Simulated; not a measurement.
## Reading a saddle point

A first-order saddle point of CH3Cl3FSi, doublet, PBE0-D4/def2-TZVP, with one imaginary mode of 994i cm⁻¹:

```json
{"atom": "H1", "x (Å)": "-0.1038", "y (Å)": "-0.1689", "z (Å)": "-0.0384"}
{"atom": "Si2", "x (Å)": "0.5599", "y (Å)": "1.1431", "z (Å)": "-0.6878"}
{"atom": "Cl3", "x (Å)": "0.1784", "y (Å)": "1.1795", "z (Å)": "-2.6951"}
{"atom": "Cl4", "x (Å)": "-0.2244", "y (Å)": "2.8229", "z (Å)": "0.1639"}
{"atom": "Cl5", "x (Å)": "2.5797", "y (Å)": "1.1274", "z (Å)": "-0.4001"}
{"atom": "C6", "x (Å)": "-0.6995", "y (Å)": "-1.3983", "z (Å)": "0.7479"}
{"atom": "F7", "x (Å)": "-0.3486", "y (Å)": "-1.1566", "z (Å)": "2.0178"}
{"atom": "H8", "x (Å)": "-0.1728", "y (Å)": "-2.2453", "z (Å)": "0.3153"}
{"atom": "H9", "x (Å)": "-1.7690", "y (Å)": "-1.3039", "z (Å)": "0.5765"}
```

Computed with an electronic-structure code (basis: def2-TZVPP and def2-QZVPP); correlated methods freeze the cores; orbitals are unrestricted. Extrapolation: Hartree–Fock as exp(−7.88 √X), correlation as X^−2.97.

(1) Which contacts change along the imaginary mode, and what lies on either side? (Judge from chemistry; the calculation decides.)

(2) Which side is lower, and how far does the saddle lie above each? (Judge from chemistry; the value comes from the calculation.)

No T1 diagnostic of these runs exceeds 0.013. ⟨S²⟩ of the unrestricted Hartree–Fock references: 0.75 to 0.78 (a pure state has 0.75). The end structure is not quite a true minimum (one mode of 25i cm⁻¹).

Results:

(1) The calculation gives: The step is SiHCl₃ ([Cl][SiH]([Cl])[Cl]) + CH₂F ([CH2][F]) → SiCl₃ ([Cl][Si]([Cl])[Cl]) + CH₃F ([CH3][F]), with the molecules in contact on both sides. Shortening one way: H1–C6; lengthening the same way: H1–Si2.
```
  pair  one side (Å)  saddle (Å)  other side (Å)
 H1–C6          2.99        1.58            1.09
H1–Si2          1.47        1.61            3.58
```

(2) By the calculation: The side with H1–C6 short is lower by 0.508 eV; the saddle lies 0.952 eV above it and 0.445 eV above the other (CCSD(T) at an estimated basis limit (MP2 extrapolated from triple and quadruple zeta, plus CCSD(T) − MP2 in triple zeta); electronic energies).

Radical steps of this kind take place in plasma deposition and etching.

Labels in which every atom is bracketed show which atoms are joined, not bond orders.

For scale, one of the runs: CCSD(T)/def2-TZVPP, 272 basis functions, launched by `dft run in.yaml --threads 5 --pin off --events-out ev --progress --plain --max-ram 66560MiB --backend cuda --devices 0, --max-vram 37GiB`. Hardware: 5 CPU threads of an AMD EPYC 7R13 and a share of one NVIDIA H100, shared host. Wall time 45 s; peak host memory 0.89 GiB.
